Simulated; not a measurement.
Species: Rf XII. Configuration: [Xe] 4f14 5d10 5f10 6s1 6p4 (not the ground configuration).

Method: scalar-relativistic Kohn-Sham, BLYP, spin-polarised, spherical densities, finite nucleus; open shells are filled with parallel spins first (spin-orbit coupling, left out, can overturn this in heavy ions); Fermi nuclear charge, rms radius 5.95 fm (estimated from 0.836 A^(1/3) + 0.57 fm); computed with a radial shooting solver on a logarithmic mesh with Libxc functionals.

Energy parts (hartree):
total: -38425.3732
kinetic: 48067.8643
electron-nucleus: -99252.1280
Hartree: 13345.4340
exchange-correlation: -586.5434

Orbitals (lengths in bohr, moments of r in powers of bohr; r(max) is where P^2 peaks):
| orbital | occ. | eigenvalue (hartree) | <r> | <1/r> | r(max) |
|---|---|---|---|---|---|
| 1s up | 1 | -5801.008 | 0.01124 | 156.3 | 0.006353 |
| 1s down | 1 | -5800.996 | 0.01124 | 156.3 | 0.006353 |
| 2s up | 1 | -1145.781 | 0.04712 | 36.93 | 0.03947 |
| 2s down | 1 | -1145.774 | 0.04712 | 36.93 | 0.03947 |
| 2p up | 3 | -904.4475 | 0.04576 | 28.36 | 0.03521 |
| 2p down | 3 | -904.4386 | 0.04576 | 28.36 | 0.03521 |
| 3s up | 1 | -305.6042 | 0.1222 | 13.40 | 0.1129 |
| 3s down | 1 | -305.5657 | 0.1222 | 13.40 | 0.1129 |
| 3p up | 3 | -240.3853 | 0.1295 | 11.05 | 0.1191 |
| 3p down | 3 | -240.3439 | 0.1295 | 11.05 | 0.1190 |
| 3d up | 5 | -194.2982 | 0.1187 | 10.07 | 0.09803 |
| 3d down | 5 | -194.2639 | 0.1187 | 10.07 | 0.09803 |
| 4s up | 1 | -88.48790 | 0.2614 | 5.877 | 0.2502 |
| 4s down | 1 | -88.45770 | 0.2614 | 5.876 | 0.2502 |
| 4p up | 3 | -67.29247 | 0.2875 | 4.965 | 0.2739 |
| 4p down | 3 | -67.26527 | 0.2874 | 4.965 | 0.2739 |
| 4d up | 5 | -49.72713 | 0.2968 | 4.469 | 0.2763 |
| 4d down | 5 | -49.69676 | 0.2967 | 4.469 | 0.2763 |
| 4f up | 7 | -32.44423 | 0.2848 | 4.127 | 0.2347 |
| 4f down | 7 | -32.40280 | 0.2847 | 4.127 | 0.2348 |
| 5s up | 1 | -26.36972 | 0.5238 | 2.753 | 0.5046 |
| 5s down | 1 | -26.25893 | 0.5231 | 2.758 | 0.5042 |
| 5p up | 3 | -19.44167 | 0.5958 | 2.318 | 0.5682 |
| 5p down | 3 | -19.30919 | 0.5947 | 2.324 | 0.5676 |
| 5d up | 5 | -13.22727 | 0.6757 | 1.977 | 0.6280 |
| 5d down | 5 | -13.07523 | 0.6737 | 1.984 | 0.6268 |
| 6s up | 1 | -9.25216 | 1.053 | 1.284 | 1.007 |
| 6s down | 0 | -9.05507 | 1.055 | 1.282 | 1.006 |
| 5f up | 7 | -7.39250 | 0.8245 | 1.562 | 0.7167 |
| 6p up | 3 | -7.21768 | 1.231 | 1.071 | 1.174 |
| 5f down | 3 | -7.21763 | 0.8220 | 1.569 | 0.7134 |
| 6p down | 1 | -7.03796 | 1.241 | 1.061 | 1.177 |

The highest occupied level is 6p down at -191.51 eV. The configuration is held as typed, so some empty levels lie below it. Summed over all electrons, <r^2> = 27.32 bohr^2, which gives a Langevin (diamagnetic) susceptibility term of -21.6 x 10^-6 cm^3/mol. The electron density at the nucleus is 1.951e+07 e/bohr^3 (large components only).

The run behind this took 0.41 s of wall time on one thread (processor not recorded).
